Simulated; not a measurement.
The numbers below are computed, except where a source is named.
All-electron atom: Fr in [Hg] 6p5 7s1 7p1 (not the ground configuration). Code: a radial shooting solver on a logarithmic mesh with Libxc functionals. Model: Dirac Kohn-Sham, XLYP, spin-unpolarised, spherical densities, finite nucleus; open shells fill j = l - 1/2 first; Fermi nuclear charge, rms radius 5.6951 fm.

Spin-orbit splittings of the eigenvalues, e(l+1/2) - e(l-1/2), with zeta = 2 splitting/(2l+1) and mean radii in bohr:

[
 {"shell": "2p", "occ.": "6", "splitting (eV)": "2910", "zeta (eV)": "1940", "<r> j=l-1/2": "0.05010", "<r> j=l+1/2": "0.05966"},
 {"shell": "3p", "occ.": "6", "splitting (eV)": "660.2", "zeta (eV)": "440.1", "<r> j=l-1/2": "0.1506", "<r> j=l+1/2": "0.1679"},
 {"shell": "3d", "occ.": "10", "splitting (eV)": "137.6", "zeta (eV)": "55.04", "<r> j=l-1/2": "0.1453", "<r> j=l+1/2": "0.1505"},
 {"shell": "4p", "occ.": "6", "splitting (eV)": "167.0", "zeta (eV)": "111.4", "<r> j=l-1/2": "0.3495", "<r> j=l+1/2": "0.3850"},
 {"shell": "4d", "occ.": "10", "splitting (eV)": "31.08", "zeta (eV)": "12.43", "<r> j=l-1/2": "0.3850", "<r> j=l+1/2": "0.3960"},
 {"shell": "4f", "occ.": "14", "splitting (eV)": "7.621", "zeta (eV)": "2.177", "<r> j=l-1/2": "0.3944", "<r> j=l+1/2": "0.4002"},
 {"shell": "5p", "occ.": "6", "splitting (eV)": "35.84", "zeta (eV)": "23.89", "<r> j=l-1/2": "0.7890", "<r> j=l+1/2": "0.8718"},
 {"shell": "5d", "occ.": "10", "splitting (eV)": "4.976", "zeta (eV)": "1.991", "<r> j=l-1/2": "1.016", "<r> j=l+1/2": "1.048"},
 {"shell": "6p", "occ.": "5", "splitting (eV)": "4.900", "zeta (eV)": "3.266", "<r> j=l-1/2": "2.007", "<r> j=l+1/2": "2.273"},
 {"shell": "6d", "occ.": "0", "splitting (eV)": "0.2192", "zeta (eV)": "0.08766", "<r> j=l-1/2": "4.173", "<r> j=l+1/2": "4.410"},
 {"shell": "7p", "occ.": "1", "splitting (eV)": "0.3828", "zeta (eV)": "0.2552", "<r> j=l-1/2": "6.367", "<r> j=l+1/2": "7.276"}
]

The run behind this took 0.19 s of wall time on one thread of Arm Neoverse V2. The host was shared with other jobs, which can slow a run.
